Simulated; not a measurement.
Atom: chlorine atom, Cl (charge 0, doublet).

Wanted: electron affinity to the singlet, in eV. Conventions: non-relativistic; frozen cores in correlated levels; six Cartesian d functions in 6-31G* and its kin unless marked 5d; open shells spin-unrestricted; spin-orbit terms left out; each state is the SCF solution reached for its charge and spin. Sets without +, aug- or the D of def2-TZVPD hold no diffuse functions, which anions need.

```json
[
 {"species": "charge -1, singlet", "coefficient": "-1", "E at MP2/6-31G*, Eh": "-459.65210", "E at wB97M-V/def2-TZVPD, Eh": "-460.25979"},
 {"species": "charge 0, doublet", "coefficient": "+1", "E at MP2/6-31G*, Eh": "-459.55243", "E at wB97M-V/def2-TZVPD, Eh": "-460.12609"}
]
```

Measured values: pymatgen's periodic table; they hold spin-orbit and core effects.  Value to compare with, the measured value: 3.61 eV. 1 Eh = 27.2114 eV.

Task: Compute it at each level from the table, and compare with the measured value.

Result: 
- MP2/6-31G*: the sum of coefficient times E is 0.09967 Eh, or 2.712 eV. Result: 2.71 eV. Its error against the measured value is -0.90 eV.
- wB97M-V/def2-TZVPD: the sum of coefficient times E is 0.13370 Eh, or 3.638 eV. Result: 3.64 eV. Its error against the measured value is 0.03 eV.

The program is a quantum-chemistry and plane-wave code.
